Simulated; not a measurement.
Reactions of C3H9AlO (`C[CH2][Al]([CH3])[OH]`).

Calculated with an electronic-structure code (gas phase, PBE0-D4/def2-TZVP geometries, no zero-point term in ΔE). CBS: MP2 limit from def2 TZ/QZ plus the TZ coupled-cluster correction, frozen cores. This one scheme is used for every species. No spin–orbit coupling; open shells (•) take unrestricted orbitals. def2 core potentials past Kr. For Se, Te outer-core shells are correlated without core-valence functions, which leaves a few kJ/mol of doubt a bond. Scalar relativity is left out up to krypton. Each species was taken in one conformer, which may not be the lowest.

| reaction | MP2/CBS(def2) (kJ/mol) | HF/CBS(def2) (kJ/mol) | CCSD(T)/CBS(def2) (kJ/mol) |
| --- | --- | --- | --- |
| `C[CH2][Al]([CH3])[OH]` + `N=C[SeH]` → `CC[Se]C=N` + `[CH3][AlH][OH]` | 11 | 18 | 14 |
| `C[CH2][Al]([CH3])[OH]` → `C[CH2][Al][CH3]`• + `[OH]`• | 598 | 417 | 568 |
| `C[CH2][Al]([CH3])[OH]` + `O=C/C=C\O` → `[CH3][Al-]1([OH])[O]C=CC=[O+]1` + `CC` | -270 | -311 | -271 |
| `C[CH2][Al]([CH3])[OH]` + `[NH2][Al]([OH])[F]` → `C[NH][Al]([OH])[F]` + `[CH3][Al]([CH3])[OH]` | 25 | 18 | 23 |
| `C[CH2][Al]([CH3])[OH]` + H₂S → `[CH3][Al]([OH])[SH]` + `CC` | -139 | -146 | -135 |
| `C[CH2][Al]([CH3])[OH]` + `CC[TeH]` → `CC[Te]C` + `C[CH2][AlH][OH]` | 30 | 36 | 34 |
| `C[CH2][Al]([CH3])[OH]` + `[NH2][Al]([F])[SH]` → `C[S][Al]([NH2])[F]` + `[CH3][Al]([CH3])[OH]` | 2 | 4 | 3 |

Largest T1 diagnostic: 0.018, for `O=C/C=C\O`.

Wall-clock times of runs on species here: PBE0-D4/def2-TZVP vibrational analysis (16 runs), 2.7 s to 4.7 min each. They ran on 2 to 4 threads of various AMD EPYC and Arm Neoverse processors (where recorded), plus one NVIDIA H100 GPU for one of the runs. Some shared hosts and GPUs; development build.
